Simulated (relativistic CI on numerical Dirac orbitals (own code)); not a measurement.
**What each ingredient does to the levels of Cm75+**

Base calculation: Dirac-Coulomb-Breit CI, orbitals from a KLI potential per configuration, model QED (radiative potential, 1s self-energy scaled to tabulated hydrogen-like ionisation energies), unscaled Slater integrals.

Configurations in the expansion (outside the closed core [Ne]): 3s2.3p6.3d3, 3s2.3p5.3d4, 3s.3p6.3d4, 3s2.3p6.3d2.4s, 3s2.3p6.3d2.4p, 3s2.3p6.3d2.4d, 3s2.3p5.3d3.4s, 3s2.3p6.3d2.4f, 3s2.3p5.3d3.4p, 3s2.3p6.3d.4s.4p, 3s.3p6.3d3.4s, 3p6.3d5, 3p5.3d6, 3p5.3d5.4s, 3s2.3p6.3d.4s2, 3s2.3p6.4s2.4p, 3s2.3p6.4s2.4d, 3p6.3d4.4s, 3p5.3d4.4s2. Double excitations out of closed p, d and f shells are left out; levels of such configurations are missing from the list, as are those of other unlisted configurations, and high levels can miss mixing partners. These lack a partner that the ground configuration has and come out too high: 3s2.3p5.3d3.4p.

Variants: (1) P86 correlation estimate; (2) Breit term removed; (3) only the first configuration. Shifts of the energy above 3s2.3p6.3d3 2D_3/2, in eV, for the lowest level and the first level of each name with at least 55 % of one term (blank where a level changes its place among those of its configuration and J or its character, or is not in the variant):

| Level | Base | Δ(1) | Δ(2) | Δ(3) |
| --- | --- | --- | --- | --- |
| 3s2.3p6.3d3 2D_3/2 | 0.000 | 0.000 | 0.000 | 0.000 |
| 3s2.3p6.3d3 4F_5/2 | 237.949 | 0.000 | +5.160 | -0.174 |
| 3s2.3p6.3d3 4P_1/2 | 254.187 | 0.000 | +5.021 | +0.047 |
| 3s2.3p6.3d3 4F_7/2 | 487.425 | 0.000 | +10.742 | -0.298 |
| 3s2.3p6.3d3 2H_11/2 | 505.768 | 0.000 | +15.031 | -0.466 |
| 3s2.3p6.3d3 2P_1/2 | 507.094 | 0.000 | +9.476 | -0.023 |
| 3s2.3p6.3d3 2F_7/2 | 520.364 | 0.000 | +11.919 | -0.011 |
| 3s2.3p5.3d4 2K°_15/2 | 896.427 | +0.473 | +21.691 |  |
| 3s2.3p5.3d4 2I°_13/2 | 911.061 | +0.473 | +19.672 |  |

At this charge energies of transitions that change n are usually good to better than 1 %, and those within a shell (Δn = 0) to a few per cent.

Ionisation energy from the two ground configurations alone: base 9815.71 eV; P86 correlation estimate 9817.77 eV; Breit term removed 9828.78 eV. The NIST ASD value (theoretical) is 9820 eV.

LS names give the leading component of a level, which can be under half, so a name can repeat, a term be missing and a line seem to break the LS rules.

Timing: 4 timed runs behind this took 0.07 to 2.1 s of wall time each, on one thread of Arm Neoverse N1. The hosts were shared with other jobs.
